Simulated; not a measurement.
Reactions of AlGaH$_{4}$O (`[AlH2][O][GaH2]`).

Isolated molecules relaxed with PBE0-D4/def2-TZVP; ΔE leaves out vibrations. CBS: MP2 limit from def2 TZ/QZ plus the TZ coupled-cluster correction, frozen cores. This one scheme is used for every species. DFT in def2-TZVPP. Open shells (•) are unrestricted, without spin–orbit coupling. def2 core potentials past Kr. For Ga, Sb, Se outer-core shells are correlated without core-valence functions, which leaves a few kJ/mol of doubt a bond. Scalar relativity is left out up to krypton. One conformer a species, not always the lowest. Close contacts that the SMILES don't draw, and that count in the energies: Ga···O 2.20 Å in `O[Si](O)(O)[O][GaH2]`; Al···F 2.08 Å in `C=C(F)[SiH2][O][AlH2]`.

| reaction | PBE0-D4 (kJ/mol) |
| --- | --- |
| `[AlH2][O][GaH2]` + `[SiH3][SeH]` → `[AlH2][Se][SiH3]` + `[OH][GaH2]` | 11 |
| `[AlH2][O][GaH2]` → `[GaH2]`• + `[O][AlH2]`• | 473 |
| `[AlH2][O][GaH2]` + `N#C[SiH3]` → `N#C[SiH2][GaH2]` + `[OH][AlH2]` | 49 |
| `[AlH2][O][GaH2]` + `[OH][SbH2]` → `[GaH2][O][SbH2]` + `[OH][AlH2]` | 3 |
| `[AlH2][O][GaH2]` + orthosilicic acid → `O[Si](O)(O)[O][GaH2]` + `[OH][AlH2]` | -14 |
| `[AlH2][O][GaH2]` + `N[SiH2]O[SiH3]` → `[AlH2][NH][SiH2]O[SiH3]` + `[OH][GaH2]` | 43 |
| `[AlH2][O][GaH2]` + `C=C(F)[SiH2]O` → `C=C(F)[SiH2][O][AlH2]` + `[OH][GaH2]` | -27 |
| `[AlH2][O][GaH2]` + `[F][SbH][SbH2]` → `[F][SbH][AlH2]` + `[GaH2][O][SbH2]` | 175 |
| `[AlH2][O][GaH2]` + `N#CO` → `N#C[O][GaH2]` + `[OH][AlH2]` | -24 |
| `[AlH2][O][GaH2]` + `C[SiH2]BN` → `C[SiH2]B[NH][AlH2]` + `[OH][GaH2]` | 79 |

(1) Give the CCSD(T)/CBS values in the same order. (Estimate.)

Largest T1 diagnostic: 0.018, for `[O][AlH2]`•.

## Answers

(1) The calculation gave: 18, 510, 65, 1, -15, 45, -33, 177, -22, 81 kJ/mol.

Wall times of runs on species here (3 to 14 atoms): PBE0-D4/def2-TZVPP single point (23 runs), 0.65 to 14 s each on 2 to 4 threads, plus one NVIDIA H100 GPU for one of the runs; PBE0-D4/def2-TZVP vibrational analysis (19 runs), 17 s to 4.1 min each on 2 to 4 threads, plus one NVIDIA H100 GPU for one of the runs. They ran on various AMD EPYC, Arm Neoverse and Intel Xeon processors (where recorded). Some hosts and some GPUs were shared with other jobs. The program was a development build.
